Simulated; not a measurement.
Species: No+. Configuration: [Xe] 4f14 5d10 5f14 6s1 6p6 7s2 (not the ground configuration). Calculated with a radial shooting solver on a logarithmic mesh with Libxc functionals: scalar-relativistic Kohn-Sham, RPBE, spin-polarised, spherical densities, point nucleus; open shells are filled with parallel spins first (spin-orbit coupling, left out, can overturn this in heavy ions).

Local quantities along the radius. ELF = 1/(1 + alpha^2) is the electron localisation function; alpha = (tau - tau_W)/tau_unif compares the Pauli kinetic energy density with that of the uniform gas (summed over spins). tau is taken from the large components.

| r (bohr) | ELF | alpha |
|---|---|---|
| 0.0006727 | 1.000 | 0.01492 |
| 0.0009263 | 1.000 | 0.01795 |
| 0.001266 | 1.000 | 0.02227 |
| 0.001743 | 0.999 | 0.02918 |
| 0.002381 | 0.998 | 0.04043 |
| 0.003279 | 0.996 | 0.06146 |
| 0.004479 | 0.990 | 0.1027 |
| 0.006169 | 0.962 | 0.1980 |
| 0.008427 | 0.848 | 0.4240 |
| 0.01161 | 0.535 | 0.9323 |
| 0.01586 | 0.335 | 1.407 |
| 0.02183 | 0.473 | 1.055 |
| 0.02983 | 0.715 | 0.6319 |
| 0.04108 | 0.705 | 0.6464 |
| 0.05612 | 0.411 | 1.198 |
| 0.07728 | 0.445 | 1.118 |
| 0.1056 | 0.697 | 0.6593 |
| 0.1454 | 0.459 | 1.086 |
| 0.1986 | 0.419 | 1.179 |
| 0.2735 | 0.712 | 0.6358 |
| 0.3737 | 0.413 | 1.193 |
| 0.5146 | 0.448 | 1.109 |
| 0.7031 | 0.632 | 0.7632 |
| 0.9682 | 0.449 | 1.107 |
| 1.323 | 0.453 | 1.099 |
| 1.822 | 0.358 | 1.339 |
| 2.489 | 0.177 | 2.156 |
| 3.427 | 0.444 | 1.119 |
| 4.682 | 0.896 | 0.3409 |
| 6.448 | 0.978 | 0.1510 |
| 8.809 | 0.968 | 0.1829 |

On this mesh the ELF has minima near r = 0.016, 0.066, 0.17, 0.44, 1.1, 2.5 bohr, which separate the shells, and maxima near 0.035 (0.75), 0.11 (0.70), 0.27 (0.71), 0.70 (0.63), 1.3 (0.45).

Timing: the calculation behind this needed 0.53 s on one thread (processor not recorded).
